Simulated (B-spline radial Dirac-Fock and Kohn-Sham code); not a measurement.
Ionisation of each subshell: Rf⁷⁶⁺

System: rutherfordium as Rf⁷⁶⁺, 1s2 2s2 2p6 3s2 3p6 3d10 (predicted ground configuration); nuclear rms radius 5.9532 fm (A = 267).

Model: ΔSCF Dirac-Fock with Breit, self-energy and vacuum polarisation, finite nucleus, configuration average. Program: a radial finite-basis atomic code. No correlation. Energies are counted from the vacuum level.

All terms are in eV, carry their sign (relaxation lowers the binding energy) and add up to the binding energy; ⟨r⟩ is the mean radius of the orbital in the initial state.

```tsv
subshell	−ε (Koopmans)	relaxation	Gaunt	retardation	QED	binding energy	⟨r⟩ (bohr)
K (1s)	163658.2	-64.92	-815.42	77.74	-400.61	162454.9	0.011
L1 (2s)	36660.5	-22.34	-108.96	8.94	-72.92	36465.2	0.046
L2 (2p1/2)	35703.6	-28.19	-180.60	14.72	-11.34	35498.2	0.037
L3 (2p3/2)	28458.7	-20.52	-106.04	27.11	-11.00	28348.3	0.048
M1 (3s)	13388.8	-3.53	-26.23	2.50	-17.86	13343.7	0.119
M2 (3p1/2)	12964.8	-4.52	-41.25	2.93	-3.56	12918.4	0.111
M3 (3p3/2)	11145.9	-2.92	-24.11	6.40	-3.57	11121.7	0.130
M4 (3d3/2)	10528.3	-4.47	-19.21	2.13	0.66	10507.4	0.111
M5 (3d5/2)	10185.5	-3.78	-14.18	2.33	-0.11	10169.8	0.117
```

For the deepest level, K (1s), the Breit terms make up -0.454 % of the binding energy, QED -0.247 % and orbital relaxation -0.040 %.

Spin-orbit splittings: 2p 7149.9 eV, 3p 1796.7 eV, 3d 337.6 eV.

Going to the tabulated ground configuration of the next ion removes an electron from M5 (3d5/2), computed at 10169.8 eV. NIST lists 10170 ± 110 eV as the ionisation energy of this species (theoretical), +0.25 eV from the computed value, within the stated uncertainty.
